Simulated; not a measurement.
The gradient vanishes at this geometry of Cl2GeH (charge +1), reached from a start meant as [Cl2GeH]+.

```xyz
4

Cl    -2.0168    -1.2896     0.0411
Ge    -1.2023     0.6600     0.0024
Cl     1.2746    -0.2444    -0.0096
H      1.9446     0.8740    -0.0340
```
Charge +1, spin multiplicity 1.

Is this stationary point a minimum or a saddle point for PBE-D3(BJ)/def2-TZVP, restricted as run? Give the evidence from the Hessian.

Minimum. Vibrational wavenumbers (cm⁻¹): 97, 179, 189, 452, 493, 2780. The finite-difference Hessian keeps the D3 coordination weights fixed. The intended structure (bonds Cl1–Ge2, Ge2–Cl3, Ge2–H4) lies 8.67 kcal/mol higher at this level.
